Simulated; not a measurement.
All-electron atom: Ar2+ in [He] 2s2 2p5.5 3s2 3p4 4p0.5 (fractional occupations, a model configuration).

All-electron calculation, Dirac Kohn-Sham, SOGGA, spin-unpolarised, spherical densities, point nucleus; open shells are shared between the two j in proportion to 2j + 1. Program: a radial shooting solver on a logarithmic mesh with Libxc functionals.

Energy parts (hartree):
| part | energy |
|---|---|
| total | -521.98690 |
| kinetic | 525.23885 |
| electron-nucleus | -1224.64114 |
| Hartree | 205.73089 |
| exchange-correlation | -28.31550 |

Orbitals (lengths in bohr, moments of r in powers of bohr; <r^-3> diverges for s and p1/2):
| orbital | occ. | eigenvalue (hartree) | <r^-3> | <r^2> | <r> | <r^4> | small-component weight |
|---|---|---|---|---|---|---|---|
| 1s1/2 | 2 | -116.5773 | - | 0.009900 | 0.08579 | 0.0002527 | 4.11e-03 |
| 2s1/2 | 2 | -12.63189 | - | 0.1992 | 0.4099 | 0.07072 | 6.75e-04 |
| 2p1/2 | 1.83333 | -10.28307 | - | 0.1691 | 0.3693 | 0.05997 | 6.55e-04 |
| 2p3/2 | 3.66667 | -10.19847 | 128.8 | 0.1711 | 0.3716 | 0.06127 | 6.50e-04 |
| 3s1/2 | 2 | -2.05957 | - | 1.894 | 1.284 | 5.702 | 1.33e-04 |
| 3p1/2 | 1.33333 | -1.49361 | - | 2.253 | 1.389 | 8.566 | 1.13e-04 |
| 3p3/2 | 2.66667 | -1.48436 | 14.18 | 2.272 | 1.395 | 8.710 | 1.13e-04 |
| 3d3/2 | 0 | -0.67534 | 0.9547 | 3.817 | 1.760 | 30.24 | 6.52e-05 |
| 3d5/2 | 0 | -0.67471 | 0.9493 | 3.825 | 1.762 | 30.34 | 6.51e-05 |
| 4s1/2 | 0 | -0.54741 | - | 13.36 | 3.444 | 261.9 | 2.77e-05 |
| 4p1/2 | 0.166667 | -0.42492 | - | 17.79 | 3.972 | 465.9 | 2.19e-05 |
| 4p3/2 | 0.333333 | -0.42362 | 2.002 | 17.89 | 3.984 | 471.0 | 2.18e-05 |

The highest occupied level is 4p3/2 at -11.527 eV. The configuration is held as typed, so some empty levels lie below it. The density falls to 0.001 e/bohr^3 at r = 3.78 bohr.

Time and hardware: the run behind this took 0.12 s of wall time on one thread (processor not recorded).
